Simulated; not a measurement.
Geometry optimisation, DFT PBE-D3(BJ), scalar-relativistic, plane waves, PAW.

Input file:

```yaml
accuracy: low
crystal:
  lattice:
    - [6.265827, 0.0, 0.0]
    - [0.0, 6.265827, 0.0]
    - [0.0, 0.0, 6.265827]
  atoms:
    - { symbol: O, position: [0.8076264, 0.7452415, 0.2766129] }
    - { symbol: H, position: [0.7630029, 0.881886, 0.2197649] }
    - { symbol: H, position: [0.7771415, 0.6455123, 0.1625102] }
    - { symbol: O, position: [0.1193579, 0.072081, 0.2170787] }
    - { symbol: H, position: [0.2177181, 0.1908699, 0.2275257] }
    - { symbol: H, position: [0.121666, 0.0346966, 0.0671062] }
    - { symbol: O, position: [0.6769818, 0.1547228, 1.0532817] }
    - { symbol: H, position: [0.6140533, 0.2720721, 0.9747718] }
    - { symbol: H, position: [0.6813717, 0.03918, 0.950689] }
    - { symbol: O, position: [0.3189559, 0.5957685, 0.0515093] }
    - { symbol: H, position: [0.1657197, 0.5754757, 0.0527464] }
    - { symbol: H, position: [0.3475946, 0.6558646, -0.0880003] }
    - { symbol: O, position: [0.0192325, 0.2217229, 0.7903153] }
    - { symbol: H, position: [0.0653402, 0.0761771, 0.7661253] }
    - { symbol: H, position: [-0.0296958, 0.221569, 0.9369464] }
    - { symbol: O, position: [0.1826011, 0.6658105, 0.5484449] }
    - { symbol: H, position: [0.2462688, 0.5303622, 0.587108] }
    - { symbol: H, position: [0.0667367, 0.6270004, 0.4537671] }
    - { symbol: Zn, position: [0.5521832, 0.0596906, 0.5641069] }
    - { symbol: Cl, position: [0.7293496, 0.5874804, 0.730672] }
    - { symbol: Cl, position: [0.8949331, 0.3582274, 0.3490956] }
basis:
  ecutwfc: 420.0
kpoints:
  mp_grid: { grid: [1, 1, 1] }
hamiltonian:
  xc: pbe
  dispersion: d3bj
scf:
  occupations: { method: fermi_dirac, width: 0.02 }
  lower_state_search: "off"
relax:
  f_tol: 0.3
  max_steps: 15
  adjacent_minimum: "off"
```

Launched with:

```bash
$ dft run input.yaml --threads 1 --pin off --max-ram 3072MiB --backend cpu --events-out ev --progress --plain --runs-dir out
```

Q: Where does it end, and by what steps?

A: It did not converge within its limit. Limits of this set-up: coarse k mesh, low accuracy level. After 14 steps the energy has fallen by 7.813 eV; Cl20 moved furthest, 1.62 Å. Joined: O1–Zn19, O4–Zn19, Zn19–Cl20, Zn19–Cl21.

```csv
step,energy less start (eV),largest force component (eV/Å),accepted
0,0.0000,1.388,yes
1,-0.9346,1.053,yes
2,-1.5275,1.384,yes
3,-2.0255,1.717,yes
4,-2.9282,2.071,yes
5,-4.2325,2.557,yes
6,-5.2354,1.706,yes
7,-5.8472,0.861,yes
8,-6.2742,1.585,yes
9,-6.5896,1.385,yes
10,-6.9168,0.850,yes
11,-7.2444,0.724,yes
12,-7.4694,0.720,yes
13,-7.6716,0.577,yes
14,-7.8133,0.670,yes
```

```xyz
21
Lattice="6.2658 0.0000 0.0000 0.0000 6.2658 0.0000 0.0000 0.0000 6.2658" Properties=species:S:1:pos:R:3
O 4.812 5.114 1.428
H 4.822 5.806 0.706
H 4.273 4.371 1.089
O 1.953 0.617 1.823
H 2.057 1.559 1.566
H 1.528 0.220 1.030
O 4.297 0.941 6.119
H 3.764 1.646 6.525
H 3.710 0.452 5.499
O 2.334 3.232 0.583
H 1.592 3.697 1.060
H 2.317 3.576 -0.343
O 0.765 0.469 5.425
H 0.785 -0.110 4.638
H -0.128 0.877 5.403
O 0.787 4.329 3.045
H 0.795 3.479 3.529
H -0.136 4.368 2.712
Zn 3.685 0.010 2.768
Cl 3.466 4.862 4.456
Cl 4.766 1.940 2.922
```

Time of the run: 25 s on 1 thread of Arm Neoverse V2, on a shared host, peak memory 0.36 GiB.
